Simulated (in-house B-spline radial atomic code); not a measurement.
RPA and G0W0 for B V (B4+), 1s1, highest spin, as one setting changes: the highest l of the empty states. Start: PBE. A dash marks a level of low quasi-particle weight. Computed with a B-spline radial code for spherical atoms: all electrons, non-relativistic, point nucleus, each spin shell either full or empty, empty states to the listed l with an (l + 1/2)⁻⁴ tail; G0W0 by contour deformation at full frequency.

Relativity, left out, deepens the 1s level by about Z⁴α²/8 hartree.

With one electron the exact correlation energy is zero, so what RPA and GW give is self-correlation.

```csv
highest l of the empty states,RPA summed (Eh),RPA extrapolated (Eh),G0W0 level (eV)
2,-0.021851,-0.022735,1s up -339.73
3,-0.022385,-0.02279,1s up -339.73
4,-0.022586,-0.022801,1s up -339.73
5,-0.022677,-0.022804,1s up -339.73
6,-0.022724,-0.022805,1s up -339.73
7,-0.02275,-0.022804,1s up -339.73
8,-0.022766,-0.022802,1s up -339.73
9,?,?,?
10,?,?,?
11,-0.022784,-0.022797,1s up -339.73
```

(1) What belongs in the row for 9?

(2) What belongs in the row for 10?

Answers

(1) RPA summed (Eh): -0.022775; RPA extrapolated (Eh): -0.0228; G0W0 level (eV): 1s up -339.73.

(2) RPA summed (Eh): -0.022781; RPA extrapolated (Eh): -0.022797; G0W0 level (eV): 1s up -339.73.

Run times: 10 timed runs behind this needed 0.2 to 0.5 s of wall time each (median 0.4 s), on one thread (processor not recorded).
